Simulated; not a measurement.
The numbers below are computed, except where a source is named.
Q: Numerical settings for neutral livermorium, [Rn] 5f14 6d10 7s2 7p4. Level of theory: Dirac Kohn-Sham, PBE, spin-unpolarised, spherical densities, finite nucleus; open shells are shared between the two j in proportion to 2j + 1; Fermi nuclear charge, rms radius 6.12 fm (estimated from 0.836 A^(1/3) + 0.57 fm) (a radial shooting solver on a logarithmic mesh with Libxc functionals). The defaults (mesh step 0.008 in ln r, mesh end at 40 bohr or more with all orbitals vanishing there, Anderson mixing 0.5 over 9 steps, residual threshold near 1e-9 with the energy settled to 1e-9 hartree or 1e-11 of itself, here a cap of 92 iterations) give E = -52239.254 hartree and 7p3/2 at -4.052 eV in 15 iterations. Run on one thread of a shared host, so times are rough (Arm Neoverse N1): 0.28 s of CPU time, 0.28 s wall, 15 iterations on 2440 mesh points. One setting is changed at a time: mesh step in ln r 0.03; mesh step in ln r 0.05; mesh step in ln r 0.003; mesh end (bohr) 20; mesh end (bohr) 2; residual threshold 0.01; residual threshold 0.001; mixing 1.5; linear mixing, mixing 0.5; linear mixing, mixing 0.2; mixing history 20; iteration cap 5. Which runs fail to converge, and which converge to a wrong energy?

A: Not converged within the cap: iteration cap 5. Settled on a wrong energy, with an occupied level pushed above zero by the early mesh end: mesh end (bohr) 2 (+30.8 hartree). Apart from these: settings that end as converged yet miss the energy by more than 1 mhartree: mesh step in ln r 0.05 (+0.00147 hartree).
